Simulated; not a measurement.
**One elementary step**

Start structure (C3H12AlN, closed shell), relaxed at PBE0-D4/def2-TZVP:

```
17
angstrom
Al 0.0511 -0.0503 0.2618
C 0.2242 1.8040 0.9363
C -1.5972 -1.0367 0.7448
C 1.7175 -1.1063 0.0851
H -0.3432 1.3344 -1.9369
N -0.3421 0.3365 -1.7540
H -0.6916 2.3926 0.8041
H 0.4400 1.8150 2.0106
H 1.0407 2.3572 0.4566
H -2.5068 -0.4400 0.6049
H -1.5870 -1.3314 1.8003
H -1.7224 -1.9632 0.1714
H 1.5766 -2.0310 -0.4875
H 2.5284 -0.5448 -0.3945
H 2.0984 -1.4114 1.0662
H -1.2477 -0.0335 -2.0223
H 0.3609 -0.0912 -2.3472
```

The step: C₃H₉Al ([CH3][Al]([CH3])[CH3]) + NH₃ → C₂H₈AlN ([CH3][Al]([CH3])[NH2]) + CH₄; bonds formed: C2–H5; dative contacts that become bonds: Al1–N6; bonds broken: Al1–C2, H5–N6. Basis: def2-TZVPP and def2-QZVPP; cores frozen in the correlated methods. Extrapolation: Hartree–Fock as exp(−7.88 √X), correlation as X^−2.97. Energies below are by CCSD(T) at an estimated basis limit (MP2 extrapolated from triple and quadruple zeta, plus CCSD(T) − MP2 in triple zeta).

Problem. What are the electronic barrier and the energy of the step, from the start structure to the end structure? (Judge from chemistry; the value comes from the calculation.)

Solution. By the calculation: Barrier 130.9 kJ/mol; step energy -7.4 kJ/mol (downhill); reverse barrier, their difference, 138.2 kJ/mol. Barrier and step energy count from the start structure, the reverse barrier from the end structure.

The saddle point: One imaginary mode of 1412i cm⁻¹.
| pair | start (Å) | saddle (Å) | end (Å) |
| --- | --- | --- | --- |
| Al1–N6 | 2.09 | 1.92 | 1.78 |
| C2–H5 | 2.97 | 1.43 | 1.09 |
| Al1–C2 | 1.98 | 2.18 | 3.30 |
| H5–N6 | 1.01 | 1.34 | 3.01 |

Zero-point energy (harmonic, PBE0-D4): ZPE is 379.7 kJ/mol at the start and 367.1 kJ/mol at the saddle, so the barrier goes from 130.9 to 118.3 kJ/mol.

The T1 diagnostic stays at or below 0.010. The start structure is not quite a true minimum (one mode of 80i cm⁻¹).

The step is the kind of exchange with an N–H group that builds nitride films in atomic layer and chemical vapour deposition.

Labels in which every atom is bracketed show which atoms are joined, not bond orders.

For scale, one of the runs: CCSD(T)/def2-TZVPP, 334 basis functions, launched by `dft run in.yaml --threads 8 --pin off --events-out ev --progress --plain --max-ram 19148MiB`. The run took 4 min on 8 CPU threads of a Oxide Virtual Turin-like (shared host), with 15 GiB of host memory at its peak.
